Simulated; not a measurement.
No0.2+, 101.8 electrons, occupied as [Rn] 5f14 7s1.8 (fractional occupations, a model configuration).

All-electron calculation, scalar-relativistic Kohn-Sham, r2SCAN, spin-unpolarised, spherical densities, finite nucleus; meta-GGA in the generalised Kohn-Sham scheme; Fermi nuclear charge, rms radius 5.9 fm (estimated from 0.836 A^(1/3) + 0.57 fm). Program: a radial shooting solver on a logarithmic mesh with Libxc functionals.

Energy parts (eV):
| part | energy |
|---|---|
| total | -994468.96 |
| kinetic | 1229046.28 |
| electron-nucleus | -2572789.33 |
| Hartree | 364828.63 |
| exchange-correlation | -15554.55 |

Orbitals (lengths in bohr, moments of r in powers of bohr; <r^-3> diverges for s and p1/2; r(90%) holds 90 % of the orbital's charge):
orbital  occ.  eigenvalue (eV)       <r^4>  r(90%)  <r^-3>   <1/r>
1s          2        -150096.6   1.106e-07  0.0218       -   149.8
2s          2        -29284.25  0.00001432  0.0765       -   35.42
2p          6        -23308.12  0.00001474  0.0770   74760   27.63
3s          2        -7643.888   0.0005031   0.186       -   12.90
3p          6        -6018.481   0.0006589   0.199   18940   10.76
3d         10        -4825.695   0.0005190   0.188    1884   9.830
4s          2        -2066.219    0.009654   0.386       -   5.650
4p          6        -1536.436     0.01424   0.426    5260   4.821
4d         10        -1079.512     0.01749   0.450   487.1   4.341
4f         14        -624.1287     0.01742   0.451   112.6   3.995
5s          2        -478.7122      0.1564   0.771       -   2.611
5p          6        -309.0228      0.2682   0.883    1359   2.209
5d         10        -150.8758      0.5122    1.04   106.8   1.861
6s          2         -66.4597       3.918    1.73       -   1.101
6p          6         -27.8811       11.89    2.28   194.7  0.8286
5f         14          -7.3400       4.821    1.70   13.20   1.283
7s        1.8          -5.2432       398.3    5.53       -  0.3321

The highest occupied level is 7s at -5.243 eV. Summed over all electrons, <r^2> = 80.55 bohr^2, which gives a Langevin (diamagnetic) susceptibility term of -63.8 x 10^-6 cm^3/mol.

Timing: the run behind this needed 0.18 s (wall time) on one thread (processor not recorded).
